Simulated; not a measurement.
Species: Am. Configuration: [Rn] 5f7 7s2.

All-electron calculation, scalar-relativistic Kohn-Sham, PBE, spin-unpolarised, spherical densities, point nucleus. Program: a radial shooting solver on a logarithmic mesh with Libxc functionals.

Energy parts (hartree):
| part | energy |
|---|---|
| total | -30390.4240 |
| kinetic | 36321.9187 |
| electron-nucleus | -77470.3053 |
| Hartree | 11258.4538 |
| exchange-correlation | -500.4912 |

Orbitals (lengths in bohr, moments of r in powers of bohr; r(max) is where P^2 peaks; r(90%) holds 90 % of the orbital's charge):
| orbital | occ. | eigenvalue (hartree) | r(max) | r(90%) | <1/r> |
|---|---|---|---|---|---|
| 1s | 2 | -4617.972 | 0.007640 | 0.0241 | 130.7 |
| 2s | 2 | -874.1220 | 0.04588 | 0.0853 | 30.79 |
| 2p | 6 | -716.9087 | 0.03962 | 0.0840 | 25.17 |
| 3s | 2 | -222.9419 | 0.1302 | 0.207 | 11.31 |
| 3p | 6 | -179.6758 | 0.1339 | 0.218 | 9.738 |
| 3d | 10 | -144.1950 | 0.1096 | 0.206 | 9.000 |
| 4s | 2 | -57.84198 | 0.2894 | 0.434 | 4.942 |
| 4p | 6 | -43.74027 | 0.3111 | 0.474 | 4.304 |
| 4d | 10 | -30.25512 | 0.3138 | 0.503 | 3.888 |
| 4f | 14 | -16.19483 | 0.2709 | 0.515 | 3.548 |
| 5s | 2 | -12.97893 | 0.5962 | 0.882 | 2.252 |
| 5p | 6 | -8.55394 | 0.6645 | 1.00 | 1.931 |
| 5d | 10 | -4.08512 | 0.7467 | 1.20 | 1.610 |
| 6s | 2 | -1.86777 | 1.264 | 1.97 | 0.9537 |
| 6p | 6 | -0.84007 | 1.528 | 2.54 | 0.7399 |
| 7s | 2 | -0.14248 | 3.435 | 6.04 | 0.3058 |
| 5f | 7 | -0.09296 | 0.9563 | 2.26 | 1.008 |

The highest occupied level is 5f at -2.530 eV. Summed over all electrons, <r^2> = 96.19 bohr^2, which gives a Langevin (diamagnetic) susceptibility term of -76.2 x 10^-6 cm^3/mol. For comparison, the ionisation energy in NIST's Atomic Spectra Database is 5.974 eV (measured). In exact Kohn-Sham theory the highest level is minus the ionisation energy, but local and semilocal functionals leave it too shallow, through self-interaction and a potential that decays too fast; potentials with the right tail come closer.

Beside tabulated values, note that spin-unpolarised runs miss the spin-polarisation part of the exchange energy of open shells, and scalar-relativistic runs lack spin-orbit coupling.

Time and hardware: the calculation behind this needed 4.9 s of wall time on one thread (processor not recorded).
